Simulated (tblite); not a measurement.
Problem. Give a GFN2-xTB geometry of `C(C(F)F)[C@H]1C[SiH2]1`.

Solution. 
```xyz
15
C4H8F2Si angstrom
F      1.3873   -0.4839    1.8579
C      1.8842    0.0175    0.6972
F      3.0780   -0.6013    0.5077
C      0.9374   -0.2478   -0.4590
C     -0.3432    0.5363   -0.2971
C     -1.5581    0.0616   -1.1103
Si    -1.7764   -0.1153    0.7528
H      2.0863    1.0872    0.8615
H      1.4582    0.0250   -1.3824
H      0.7277   -1.3189   -0.4869
H     -0.1681    1.6068   -0.3409
H     -2.0831    0.8279   -1.6630
H     -1.3920   -0.8155   -1.7206
H     -2.5892    0.8701    1.4395
H     -1.6534   -1.4416    1.3217
```

Orientation and origin are arbitrary. Atoms count from 1 in this order. Si7 (SiH2 silicon) has angles from 48.0° to 118.9°. Of the pairs four or more bonds apart, F1···Si7 is among the closest relative to their van der Waals radii: 3.37 Å, 94 % of the sum of Bondi's values. The 3-membered ring C5–C6–Si7 has internal angles of 48.0° to 66.3°. The 3 C–C bonds span 1.510 Å (C4–C5, drawn single) to 1.537 Å (C5–C6, drawn single), a spread of 0.027 Å.

Bonds between heavy atoms (Å): F1–C2 1.358, C2–F3 1.358, C2–C4 1.518, C4–C5 1.510, C5–C6 1.537, C6–Si7 1.884, C5–Si7 1.892.

Structure optimised with GFN2-xTB, isolated species.

Point group: C1 (no symmetry element, even within 0.4 Å). Its GFN2-xTB frequencies are all real (lowest 50 cm⁻¹). The numbers are those of one conformer (F1–C2–C4–C5 67°, C2–C4–C5–C6 -161°). 3 starts were optimised and ended at 0.00, 0.06 and 0.47 kcal/mol (GFN2-xTB); the lowest of these is shown.

Time: 0.53 s. Hardware: one thread of an Arm Neoverse V1 (shared host). This is the geometry optimisation.

All values are computed, not measured.
